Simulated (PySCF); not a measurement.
C3H9As, charge +1, multiplicity 2. Atoms are numbered in the order given.

```xyz
13

C     -1.5968     0.9219    -0.3040
As     0.0000     0.0000     0.2807
C      1.5968     0.9219    -0.3040
C      0.0000    -1.8438    -0.3040
H     -1.5982     0.9227    -1.4156
H     -1.5802     1.9610     0.0761
H     -2.4883     0.3880     0.0761
H      1.5982     0.9227    -1.4156
H      2.4883     0.3880     0.0761
H      1.5802     1.9610     0.0761
H      0.0000    -1.8454    -1.4156
H      0.9082    -2.3490     0.0761
H     -0.9082    -2.3490     0.0761
```
Charge +1, spin multiplicity 2.

Geometry optimised at PBE-D3(BJ)/def2-SVP. The multiplicity is an assumed one; no other spin state was optimised.

Level of theory: PBE-D3(BJ)/def2-SVP (PySCF 2.14.0).

Frequencies are harmonic and unscaled.

Modes within 1.5 cm⁻¹ of each other (mostly degenerate sets) share a row, with their intensities summed.

| mode | ν (cm⁻¹) | IR (km/mol) | moving atoms (share of kinetic energy) |
|---|---|---|---|
| 1 | 106 | 0.0 | H 100 % |
| 2–3 | 121 | 0.1 | H 97 % |
| 4 | 170 | 1.3 | C 40 %, H 30 %, As 29 % |
| 5–6 | 184 | 0.1 | C 56 %, H 34 %, As 11 % |
| 7 | 559 | 0.0 | C 80 %, H 16 % |
| 8–9 | 615 | 11.4 | C 65 %, As 20 %, H 15 % |
| 10–11 | 745 | 0.0 | H 86 %, C 14 % |
| 12 | 764 | 0.0 | H 86 %, C 14 % |
| 13 | 885 | 28.3 | H 76 %, C 20 % |
| 14–15 | 895 | 72.5 | H 77 %, C 21 % |
| 16–17 | 1210 | 4.5 | H 84 %, C 16 % |
| 18 | 1239 | 8.5 | H 85 %, C 15 % |
| 19 | 1332 | 0.0 | H 95 % |
| 20–21 | 1350 | 21.0 | H 96 % |
| 22–23 | 1362 | 19.9 | H 95 % |
| 24 | 1382 | 41.9 | H 96 % |
| 25–26 | 2970 | 48.0 | H 97 % |
| 27 | 2975 | 8.0 | H 97 % |
| 28–29 | 3089 | 0.5 | H 91 %, C 9 % |
| 30 | 3092 | 31.1 | H 91 %, C 9 % |
| 31–33 | 3125 | 36.0 | H 90 %, C 10 % |
